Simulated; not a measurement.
Relaxation of [AlH3]+ (intended: bonds Al1–H2, Al1–H3, Al1–H4; all coordinates scaled by 0.88). Method: frozen-core MP2/cc-pVDZ, unrestricted.

Input:
```yaml
crystal:
  periodic: [false, false, false]
  atoms:
    - { symbol: Al, position_ang: [0.0, 0.0, 0.0] }
    - { symbol: H, position_ang: [0.5846, -0.3807, 1.1745] }
    - { symbol: H, position_ang: [-0.2741, 1.3183, -0.2307] }
    - { symbol: H, position_ang: [-0.3105, -0.9376, -0.9438] }
basis:
  gaussian: { orbitals: cc-pVDZ }
correlation:
  method: mp2
scf:
  omitted_lower_state_checks: [cluster_reference, increment]
total_charge: 1
magnetization:
  spin_polarized: true
  initial_magnetization: 1
relax:
  f_tol: 0.004
  max_steps: 150
  escape_saddle: false
```

Output:

```
[...]
the calculation of the forces begins
relax step   2: F+E_penalty+E_count = -6620.48676544 eV  Δ(F+E_penalty+E_count) = -1.922e0 eV  max|allowed force component| = 2.392e0 eV/Å  Δτ_max = 0.1980 Å  (33 SCF iters, accepted)
these checks for a lower state are left out or cut short: starts, cluster_reference, orbital_swaps, neighbouring_geometries, increment
integrals: 0.00 GiB planned
362 factors; integrals over basis functions are off by at most 6.0e-4 eV
mean field: 0.06 GiB planned
mean field -6619.80945039 eV, -243.2735102339 hartree, gradient 1.5e-6 eV, S^2 0.758576; 0 other end points of the search recorded, 0 dependent functions left out
5 core orbitals not correlated
reference -6619.80945039 eV, -243.2735102339 hartree; 3, 2 occupied and 25, 26 virtual orbitals, 362 factors
densities: 0.05 GiB planned
second order -1.46825793 eV of doubles, -0.00000000 eV of singles
the calculation of the forces begins
relax step   3: F+E_penalty+E_count = -6621.27770833 eV  Δ(F+E_penalty+E_count) = -7.909e-1 eV  max|allowed force component| = 1.010e0 eV/Å  Δτ_max = 0.1948 Å  (29 SCF iters, accepted)
these checks for a lower state are left out or cut short: starts, cluster_reference, orbital_swaps, neighbouring_geometries, increment
integrals: 0.00 GiB planned
362 factors; integrals over basis functions are off by at most 7.0e-4 eV
mean field: 0.06 GiB planned
mean field -6619.96739540 eV, -243.2793146059 hartree, gradient 1.5e-6 eV, S^2 0.754213; 0 other end points of the search recorded, 0 dependent functions left out
5 core orbitals not correlated
reference -6619.96739540 eV, -243.2793146059 hartree; 3, 2 occupied and 25, 26 virtual orbitals, 362 factors
densities: 0.05 GiB planned
second order -1.44400431 eV of doubles, -0.00000000 eV of singles
the calculation of the forces begins
relax step   4: F+E_penalty+E_count = -6621.41139971 eV  Δ(F+E_penalty+E_count) = -1.337e-1 eV  max|allowed force component| = 4.850e-1 eV/Å  Δτ_max = 0.1035 Å  (29 SCF iters, accepted)
these checks for a lower state are left out or cut short: starts, cluster_reference, orbital_swaps, neighbouring_geometries, increment
integrals: 0.00 GiB planned
362 factors; integrals over basis functions are off by at most 7.0e-4 eV
mean field: 0.06 GiB planned
mean field -6620.02480895 eV, -243.2814245149 hartree, gradient 2.7e-6 eV, S^2 0.752449; 0 other end points of the search recorded, 0 dependent functions left out
5 core orbitals not correlated
reference -6620.02480895 eV, -243.2814245149 hartree; 3, 2 occupied and 25, 26 virtual orbitals, 362 factors
densities: 0.05 GiB planned
second order -1.42548381 eV of doubles, -0.00000000 eV of singles
the calculation of the forces begins
relax step   5: F+E_penalty+E_count = -6621.45029276 eV  Δ(F+E_penalty+E_count) = -3.889e-2 eV  max|allowed force component| = 2.475e-1 eV/Å  Δτ_max = 0.0839 Å  (29 SCF iters, accepted)
these checks for a lower state are left out or cut short: starts, cluster_reference, orbital_swaps, neighbouring_geometries, increment
integrals: 0.00 GiB planned
362 factors; integrals over basis functions are off by at most 7.4e-4 eV
mean field: 0.06 GiB planned
mean field evaluation 96: about -6620.0341 eV, gradient 5.4e-1 eV
mean field -6620.03750921 eV, -243.2818912407 hartree, gradient 1.5e-6 eV, S^2 0.752123; 0 other end points of the search recorded, 0 dependent functions left out
5 core orbitals not correlated
reference -6620.03750921 eV, -243.2818912407 hartree; 3, 2 occupied and 25, 26 virtual orbitals, 362 factors
densities: 0.05 GiB planned
second order -1.42387770 eV of doubles, -0.00000000 eV of singles
the calculation of the forces begins
relax step   6: F+E_penalty+E_count = -6621.46138691 eV  Δ(F+E_penalty+E_count) = -1.109e-2 eV  max|allowed force component| = 4.906e-2 eV/Å  Δτ_max = 0.0446 Å  (27 SCF iters, accepted)
these checks for a lower state are left out or cut short: starts, cluster_reference, orbital_swaps, neighbouring_geometries, increment
integrals: 0.00 GiB planned
362 factors; integrals over basis functions are off by at most 7.4e-4 eV
mean field: 0.06 GiB planned
mean field -6620.04405629 eV, -243.2821318415 hartree, gradient 2.7e-6 eV, S^2 0.751619; 0 other end points of the search recorded, 0 dependent functions left out
5 core orbitals not correlated
reference -6620.04405629 eV, -243.2821318415 hartree; 3, 2 occupied and 25, 26 virtual orbitals, 362 factors
densities: 0.05 GiB planned
second order -1.41850506 eV of doubles, -0.00000000 eV of singles
the calculation of the forces begins
relax step   7: F+E_penalty+E_count = -6621.46256135 eV  Δ(F+E_penalty+E_count) = -1.174e-3 eV  max|allowed force component| = 3.394e-2 eV/Å  Δτ_max = 0.0424 Å  (25 SCF iters, accepted)
these checks for a lower state are left out or cut short: starts, cluster_reference, orbital_swaps, neighbouring_geometries, increment
integrals: 0.00 GiB planned
362 factors; integrals over basis functions are off by at most 7.6e-4 eV
mean field: 0.06 GiB planned
mean field -6620.04295285 eV, -243.2820912910 hartree, gradient 9.3e-7 eV, S^2 0.751731; 0 other end points of the search recorded, 0 dependent functions left out
5 core orbitals not correlated
reference -6620.04295285 eV, -243.2820912910 hartree; 3, 2 occupied and 25, 26 virtual orbitals, 362 factors
densities: 0.05 GiB planned
second order -1.42004340 eV of doubles, -0.00000000 eV of singles
the calculation of the forces begins
relax step   8: F+E_penalty+E_count = -6621.46299625 eV  Δ(F+E_penalty+E_count) = -4.349e-4 eV  max|allowed force component| = 3.445e-3 eV/Å  Δτ_max = 0.0175 Å  (26 SCF iters, accepted)
these checks for a lower state are left out or cut short: starts, cluster_reference, orbital_swaps, neighbouring_geometries, increment
integrals: 0.00 GiB planned
362 factors; integrals over basis functions are off by at most 7.6e-4 eV
mean field: 0.06 GiB planned
mean field -6620.04281715 eV, -243.2820863040 hartree, gradient 1.4e-6 eV, S^2 0.751744; 0 other end points of the search recorded, 0 dependent functions left out
5 core orbitals not correlated
reference -6620.04281715 eV, -243.2820863040 hartree; 3, 2 occupied and 25, 26 virtual orbitals, 362 factors
densities: 0.05 GiB planned
second order -1.42019060 eV of doubles, -0.00000000 eV of singles
the calculation of the forces begins
mean field evaluation 128: about -6620.0428 eV, gradient 1.4e-6 eV
relax step   9: F+E_penalty+E_count = -6621.46300774 eV  Δ(F+E_penalty+E_count) = -1.149e-5 eV  max|allowed force component| = 9.336e-4 eV/Å  Δτ_max = 0.0041 Å  (24 SCF iters, accepted)
these checks for a lower state are left out or cut short: cluster_reference, increment
integrals: 0.00 GiB planned
362 factors; integrals over basis functions are off by at most 7.6e-4 eV
mean field: 0.06 GiB planned
mean field -6620.04281715 eV, -243.2820863040 hartree, gradient 1.4e-6 eV, S^2 0.751744; 1 other end points of the search recorded, 0 dependent functions left out
5 core orbitals not correlated
reference -6620.04281715 eV, -243.2820863040 hartree; 3, 2 occupied and 25, 26 virtual orbitals, 362 factors
densities: 0.05 GiB planned
second order -1.42019060 eV of doubles, -0.00000000 eV of singles
the calculation of the forces begins
Total energy: -6621.46300774 eV, -243.3342773457 hartree
Atom 0 at     0.108670     0.327059     0.330010 Å, force    -0.000097     0.000238    -0.000145 eV/Å
Atom 1 at     0.700892    -0.687307     1.343322 Å, force    -0.000413     0.000682    -0.000715 eV/Å
Atom 2 at    -0.419789     1.533476    -0.489625 Å, force     0.000457    -0.000934     0.000739 eV/Å
Atom 3 at    -0.389773    -1.173228    -1.183707 Å, force     0.000053     0.000014     0.000121 eV/Å
Dipole moment:    -0.036008    -0.108407    -0.109358 e Å
Checks for a lower state left out: cluster_reference, increment
```

Vibrations at the relaxed geometry, end of the output:

```
5 core orbitals not correlated
reference -6620.04272555 eV, -243.2820829378 hartree; 3, 2 occupied and 25, 26 virtual orbitals, 365 factors
densities: 0.05 GiB planned
second order -1.42028438 eV of doubles, -0.00000000 eV of singles
the calculation of the forces begins
Total energy: -6621.46301084 eV, -243.3342774594 hartree
Atom 0 at     0.108670     0.327059     0.330010 Å, force    -0.000098     0.000239    -0.000147 eV/Å
Atom 1 at     0.700892    -0.687307     1.343322 Å, force    -0.000412     0.000681    -0.000713 eV/Å
Atom 2 at    -0.419789     1.533476    -0.489625 Å, force     0.000457    -0.000933     0.000739 eV/Å
Atom 3 at    -0.389773    -1.173228    -1.183707 Å, force     0.000053     0.000014     0.000121 eV/Å
Dipole moment:    -0.036008    -0.108407    -0.109358 e Å
Vibrations: 321.61 494.36 574.72 631.26 2052.39 2136.86 cm⁻¹, zero-point energy 0.385045 eV
Checks for a lower state left out: cluster_reference, increment
```

Outcome: Al1–H2 and Al1–H3 are there, but Al1–H4 has stretched well past 1.2 times the sum of covalent radii, leaving an H atom loosely bound to [AlH2]+ (D3h at the start, C2v at the end); minimum. <S²> of the reference = 0.75. Bonds are judged by distance (1.2 times the sum of covalent radii, 1.32 for bridging hydrogen, 1.5 where pieces are held stiffly; atoms across a flat four-ring of two O, N, S or halogen bridges, and doubly bridged s-block atoms, are not joined).
